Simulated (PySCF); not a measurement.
**Vertical ionisation of several complexes**

Computed with PySCF 2.14.0, PBE0, def2-SVP on the ligands and scalar-relativistic core potentials on the metal (def2; Stuttgart 1997 for actinides; CRENBL for Ra), no spin-orbit coupling, vacuum. One electron is taken off at the relaxed geometry; the lower of the one or two spin states computed is given. Charges are Mulliken's.

```json
{"compound": "[La(C4H4)]+", "state": "singlet", "point group": "C4v", "M–first ligand (Å)": "2.528", "ionisation energy (eV)": "11.76", "−ε(HOMO) (eV)": "9.77", "state after": "doublet", "change of charge on M (e)": "0.40", "spin on M after (e)": "0.30"}
{"compound": "[Hf(Cp)Cl2]+", "state": "singlet", "point group": "C1", "M–first ligand (Å)": "2.435", "ionisation energy (eV)": "14.42", "−ε(HOMO) (eV)": "12.64", "state after": "doublet", "change of charge on M (e)": "0.06", "spin on M after (e)": "-0.04"}
{"compound": "[Hf(NH2)3]+", "state": "singlet", "point group": "nearly C3v", "M–first ligand (Å)": "1.983", "ionisation energy (eV)": "14.43", "−ε(HOMO) (eV)": "12.45", "state after": "doublet", "change of charge on M (e)": "0.23", "spin on M after (e)": "-0.19"}
{"compound": "[ThO(OH)]+", "state": "singlet", "point group": "Cs", "M–first ligand (Å)": "1.823", "ionisation energy (eV)": "15.70", "−ε(HOMO) (eV)": "13.30", "state after": "doublet", "change of charge on M (e)": "0.61", "spin on M after (e)": "0.10"}
```

What follows for compound [PbH3(H2O)]+, state singlet, point group Cs, M–first ligand (Å) 1.737?

ionisation energy (eV): 16.80, −ε(HOMO) (eV): 14.48, state after: doublet, change of charge on M (e): 0.26, spin on M after (e): 0.16.

One start shape was tried for each compound. Distances are means of the shortest metal–ligand contacts. Open shells may have lower solutions than those found. Not shown here to be minima: [Hf(Cp)Cl2]+. Ligands: Cp cyclopentadienyl. Where the spin on M lies well between 0 and 1 the hole is shared, which such functionals overdo.

Time and hardware: 16 timed runs behind this (inputs of 4 to 13 atoms) needed 1.9 s to 5.9 min of wall time each (median 17 s), on 2 to 4 threads of various AMD EPYC, Arm Neoverse and Intel Xeon processors. The hosts were shared with other jobs.
